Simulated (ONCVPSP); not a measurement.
How hard is this zirconium ONCV potential?

ONCVPSP 4.0.1 input, shortened (lines: element, Z, core and valence counts, functional; n l f; lmax; l rc ep ncon nbas qcut; lloc lpopt rc5 dvloc0; l nproj debl; icmod fcfact rcfact), PBE, scalar-relativistic:

```
  Zr 40.00    6    3        4      upf
    1    0    2.00
    2    0    2.00
    2    1    6.00
    3    0    2.00
    3    1    6.00
    3    2   10.00
    4    0    2.00
    4    1    6.00
    4    2    1.00
    3
    0    1.45    0.00    3    8    7.50
    1    2.00    0.00    3    7    8.10
    2    2.55    0.00    4    9    6.40
    3    2.00    0.33    3    6    5.80
    4    2    1.35   -1.00
    0    2    2.30
    1    2    1.80
    2    3    2.60
    3    2    0.40
    0    0.00    0.00
```

In the s channel the program set the typed energies aside and used -2.997, 0.250 Ha. In the p channel the program set the typed energies aside and used -2.175, 0.250 Ha.

For each optimised wave give the share of its norm inside rc, the residual kinetic energy above qcut (Ha) and the cutoffs (Ha) for errors of 10, 1, 0.1 and 0.01 mHa per electron.

```json
{"wave": "4s", "norm inside rc": "0.755", "residual KE": "9.2e-06", "10 mHa": "16.5", "1 mHa": "21.1", "0.1 mHa": "24.8", "0.01 mHa": "28.1"}
{"wave": "s projector 2", "norm inside rc": "0.028", "residual KE": "5.5e-06", "10 mHa": "13.2", "1 mHa": "19.2", "0.1 mHa": "23.6", "0.01 mHa": "27.3"}
{"wave": "4p", "norm inside rc": "0.908", "residual KE": "2.0e-08", "10 mHa": "7.3", "1 mHa": "15.4", "0.1 mHa": "21.3", "0.01 mHa": "25.2"}
{"wave": "p projector 2", "norm inside rc": "0.067", "residual KE": "1.1e-08", "10 mHa": "6.7", "1 mHa": "9.7", "0.1 mHa": "20.0", "0.01 mHa": "24.6"}
{"wave": "4d", "norm inside rc": "0.842", "residual KE": "8.0e-08", "10 mHa": "10.0", "1 mHa": "12.9", "0.1 mHa": "15.4", "0.01 mHa": "17.2"}
{"wave": "d projector 2", "norm inside rc": "0.127", "residual KE": "1.8e-06", "10 mHa": "11.3", "1 mHa": "14.4", "0.1 mHa": "16.9", "0.01 mHa": "19.1"}
{"wave": "d projector 3", "norm inside rc": "0.091", "residual KE": "5.1e-05", "10 mHa": "14.4", "1 mHa": "17.8", "0.1 mHa": "19.9", "0.01 mHa": "25.4"}
{"wave": "f projector 1", "norm inside rc": "0.201", "residual KE": "3.9e-04", "10 mHa": "11.7", "1 mHa": "15.4", "0.1 mHa": "33.6", "0.01 mHa": "58.2"}
{"wave": "f projector 2", "norm inside rc": "0.233", "residual KE": "1.1e-03", "10 mHa": "13.4", "1 mHa": "16.9", "0.1 mHa": "27.1", "0.01 mHa": "57.8"}
```

The occupied waves need 21 Ha and 25 Ha for 1 and 0.1 mHa.

Cost: the ONCVPSP run behind this took 5 s (wall time) on one thread (processor not recorded).
